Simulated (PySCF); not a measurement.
Ionisation energy of Cm⁶⁶⁺ by level of theory

Cm⁶⁶⁺ [Ar] 3d10 4s2 (1S) → Cm⁶⁷⁺ [Ar] 3d10 4s1 (2S), as a difference of total energies. Computed with PySCF 2.14 in an uncontracted even-tempered set (17 s from 11 bohr⁻², ratio 2.5; 14 p from 15 bohr⁻², ratio 2.5; 7 d from 26 bohr⁻², ratio 2.5; 4 f from 65 bohr⁻², ratio 2.7; 4 g from 98 bohr⁻², ratio 2.7), with scalar relativity by spin-free X2C-1e. Correlated levels: outer shells: [Ne] frozen; virtual orbitals above 40 to 60 times the deepest correlated orbital energy dropped. The calculations carry no spin-orbit coupling.

```
                method  ionisation energy (eV)
                   UHF                  5105.7
                   LDA                  5117.0
                   PBE                  5118.9
                  PBE0                  5115.9
                r2SCAN                  5110.0
                  MN15                  5112.4
               r2SCAN0                  5109.3
    MP2 (outer shells)                  5108.7
SCS-MP2 (outer shells)                  5108.6
```

Q: How much does correlation contribute at MP2 (outer shells)?

A: 5108.7 − (5105.7) = 3.0 eV, measured against UHF.

Breit and QED terms and the two-electron picture change are absent.

For comparison: 5110 ± 40 eV (theoretical estimate listed by NIST; NIST Atomic Spectra Database, ionization energies).
